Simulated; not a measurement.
Results of a calculation; reference values are marked as such.
Ac3+, configuration [Rn].

Level of theory: scalar-relativistic Kohn-Sham, SCAN, spin-unpolarised, spherical densities, finite nucleus; meta-GGA in the generalised Kohn-Sham scheme; Fermi nuclear charge, rms radius 5.6697 fm (a radial shooting solver on a logarithmic mesh with Libxc functionals).

Energy parts (hartree):
| part | energy |
|---|---|
| total | -25694.1532 |
| kinetic | 29796.5779 |
| electron-nucleus | -64609.9172 |
| Hartree | 9564.9249 |
| exchange-correlation | -445.7388 |

Orbitals (lengths in bohr, moments of r in powers of bohr):
orbital  occ.  eigenvalue (hartree)   <1/r>      <r>
1s          2             -3936.991   115.7  0.01433
2s          2             -728.7660   27.27  0.06018
2p          6             -612.2667   23.16  0.05562
3s          2             -182.9088   10.08   0.1552
3p          6             -150.1306   8.914   0.1587
3d         10             -120.0855   8.292   0.1443
4s          2             -46.34616   4.379   0.3376
4p          6             -35.58073   3.888   0.3621
4d         10             -24.17947   3.508   0.3772
4f         14             -11.96018   3.153   0.3788
5s          2             -10.59429   1.934   0.7154
5p          6              -7.35376   1.677   0.8045
5d         10              -3.79152   1.373   0.9601
6s          2              -2.31388  0.8168    1.600
6p          6              -1.53523  0.6690    1.917

The highest occupied level is 6p at -41.776 eV. The electron density at the nucleus is 5.308e+06 e/bohr^3 (large components only). For comparison, the ionisation energy in NIST's Atomic Spectra Database is 45 eV (semi-empirical). In exact Kohn-Sham theory the highest level is minus the ionisation energy, but local and semilocal functionals leave it too shallow, through self-interaction and a potential that decays too fast; potentials with the right tail come closer.

Beside tabulated values, note that scalar-relativistic runs lack spin-orbit coupling.

The run behind this needed 0.13 s of wall time on one thread (processor not recorded).
